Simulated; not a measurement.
Sr4+, 34 electrons, occupied as [Ar] 3d10 4s2 4p4 (the NIST ground configuration). All-electron calculation, scalar-relativistic Kohn-Sham, r2SCAN, spin-polarised, spherical densities, finite nucleus; open shells are filled with parallel spins first (spin-orbit coupling, left out, can overturn this in heavy ions); meta-GGA in the generalised Kohn-Sham scheme; Fermi nuclear charge, rms radius 4.224 fm. Program: a radial shooting solver on a logarithmic mesh with Libxc functionals.

Radial electron density D(r) = 4 pi r^2 rho(r):

r (bohr),D(r) (e/bohr),spin D(r)
0.005793,11.88,0.000159
0.007604,17.46,0.000385
0.009901,24.37,0.000924
0.013,32.54,0.00228
0.01692,40.29,0.00538
0.02221,46.04,0.0126
0.02916,47.46,0.0278
0.03796,44.46,0.0554
0.04983,40.21,0.101
0.06489,40.64,0.154
0.08517,48.44,0.189
0.1118,56.88,0.153
0.1456,54.54,0.0475
0.1911,41.32,-0.00831
0.2508,33.25,0.161
0.3266,38.20,0.425
0.4286,40.85,0.357
0.5582,29.37,0.0164
0.7326,14.15,0.202
0.9616,7.609,1.20
1.252,6.236,1.84
1.644,3.842,1.34
2.157,1.237,0.463
2.809,0.1896,0.0727
3.687,0.01042,0.00387
4.801,0.0001953,0.0000655

D(r) has 3 maxima, at r = 0.0276, 0.122, 0.396 bohr, and minima at 0.0562, 0.253 bohr, inside which lie 2.05, 11.03 electrons.

Timing: the run behind this took 0.17 s of wall time on one thread (processor not recorded).
